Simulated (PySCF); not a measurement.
# Identify the compound

Molecular formula: C7H11NOSi. Simulated spectra:

$^{1}$H NMR (600 MHz, computed): δ 8.40 (s, 1H), 8.15 (d, 1H), 6.46 (br, 1H), 4.51 (m, 2H), 4.43 (m, 1H), 2.63 (q, 2H), 1.30 (t, 3H).

$^{13}$C{$^{1}$H} NMR (computed): δ 163.0 (C), 160.2 (C), 158.6 (CH), 143.1 (CH), 97.1 (CH), 31.8 (CH2), 13.7 (CH3).

In vacuum, fast rotation and ring inversion assumed for equivalent nuclei, one conformer, non-relativistic Hamiltonian. GFN2-xTB structure; σ from GIAO-PBE0/pcSseg-1; PySCF 2.14.

Shifts are taken against calculated references (same method and geometry level): $^{1}$H and $^{13}$C against TMS.

Which of these isomers gave the spectra?
A. C=CCCc1cnoc1[SiH3]
B. NCc1cccc(O[SiH3])c1
C. C=CC(C=C)[C@@H](C#N)O[SiH3]
D. C=C(C#C[SiH2]C)NC(C)=O
E. CCC1=CC(NC=O)=C[SiH2]1
F. C/N=C/c1ccc([SiH2]C)o1

Answers

E. 

The formula gives 4 degrees of unsaturation (1 ring in the answer). 7 carbon signals for 7 carbons: no two carbons are equivalent. Carbon types of the structure: 2 × C, 3 × CH, 1 × CH2, 1 × CH3, leaving 3 H on heteroatoms. δC 163.0: fully substituted alkene carbon; as expected for a trigonal carbon in a double bond. δC 160.2: alkene carbon bearing nitrogen; an sp2 carbon further deshielded by the attached heteroatom. δC 158.6: amide carbonyl carbon; lone-pair donation from the attached heteroatom keeps it upfield of a ketone carbonyl. δC 143.1: alkene CH; an sp2 carbon of a C=C bond. δC 97.1: β carbon of an enol-ether or enamine type C=C; the O or N lone pair pushes π density onto this β carbon and shields it.

The others: C=CCCc1cnoc1[SiH3] would give 7 signals for carbon-bound and other non-exchanging H, not 6; C=CC(C=C)[C@@H](C#N)O[SiH3] would give 9 signals for carbon-bound and other non-exchanging H, not 6; C/N=C/c1ccc([SiH2]C)o1 has carbons computed at 166.7, 159.7, 155.1, 129.7, 118.8, 52.4, -9.4, with a different DEPT pattern; C=C(C#C[SiH2]C)NC(C)=O would give 5 signals for carbon-bound and other non-exchanging H, not 6; NCc1cccc(O[SiH3])c1 has carbons computed at 163.0, 155.8, 135.5, 125.0, 123.8, 116.4, 54.3, with a different DEPT pattern.

OH/NH shifts are gas-phase values; hydrogen bonding in solution moves them, usually downfield. Amide-type NH protons are broadened by 14N but still split neighbouring CH signals. Shifts are as computed. Against solution values, carbons near 30 ppm lie about +3 ppm off and those near 130 ppm about +5 ppm. Of 1211 compounds with measured shifts, 218 miss one by over three times the rms of a fit or turn the order of signals round; such compounds aren't used in these exercises. The C=O carbon of an acid or of an amide with N–H lies up to 10 ppm further downfield in solution, through hydrogen bonding that the calculation lacks. Multiplicities follow the n + 1 count of equivalent neighbours, as no J values were calculated; m marks all less simple cases, F and P coupling included.

Time and hardware: 6 timed runs behind this (PBE0/pcSseg-1 NMR shielding; inputs of 21 atoms) needed 52 s to 2.1 min of wall time each (median 84 s), on one thread of various Arm Neoverse processors. The hosts were shared with other jobs.
